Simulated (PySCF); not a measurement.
## How methods differ on the ionisation energy of Po

Po [Xe] 4f14 5d10 6s2 6p4 (3P) → Po⁺ [Xe] 4f14 5d10 6s2 6p3 (4S), as a difference of total energies. All numbers are calculated (PySCF 2.14, scalar relativity through the core potential, in aug-cc-pVTZ-PP with ECP60MDF (6s5p4d2f, 55 functions)). Correlated levels: valence: 5s2 5p6 5d10 frozen. The calculations carry no spin-orbit coupling.

```tsv
method	ionisation energy (eV)	difference from reference (eV)
UHF	7.266	-1.152
MP2 (valence)	7.899	-0.519
SCS-MP2 (valence)	7.955	-0.463
CCSD (valence)	8.018	-0.400
CCSD(T) (valence)	8.049	-0.369
```

Reference: 8.418 eV (measured; NIST Atomic Spectra Database, ionization energies).

Spin-orbit coupling is strong in these open shells (close to jj coupling). The scalar numbers leave it out and a first-order estimate fails, so it can dominate the gap to the real levels.

Errors of the correlated levels include the incompleteness of this basis and the frozen core.
